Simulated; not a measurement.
Results of a calculation; reference values are marked as such.
Rn1.25+, 84.75 electrons, occupied as [Hg] 6p(up 2.75, down 2) (fractional occupations, a model configuration). Code: a radial shooting solver on a logarithmic mesh with Libxc functionals. Model: scalar-relativistic Kohn-Sham, PBEsol, spin-polarised, spherical densities, point nucleus.

Radial electron density D(r) = 4 pi r^2 rho(r):

```
   r/bohr * D(r) (the largest magnitude, 162, reaches the edge; | marks zero)
 0.001442 |        *
 0.001939 |            *
 0.002627 |                 *
 0.003532 |                       *
 0.004787 |                               *
 0.006437 |                                     *
 0.008723 |                                        *
  0.01173 |                                        *
  0.01589 |                                     *
  0.02137 |                                    *
  0.02896 |                                           *
  0.03894 |                                                     *
  0.05277 |                                                      *
  0.07095 |                                             *
  0.09616 |                                             *
   0.1293 |                                                    *
   0.1752 |                                         *
   0.2356 |                              *
   0.3193 |                                    *
   0.4327 |                          *
   0.5817 |             *
   0.7884 |         *
     1.06 |      *
    1.437 |  *
    1.931 | *
    2.618 |*
    3.519 *
     4.77 *
    6.412 *
```

D(r) has 4 maxima, at r = 0.00976, 0.0464, 0.129, 0.327 bohr, and minima at 0.0193, 0.0826, 0.232 bohr, inside which lie 1.87, 10.94, 30.04 electrons.

The calculation behind this took 0.43 s (wall time) on one thread (processor not recorded).
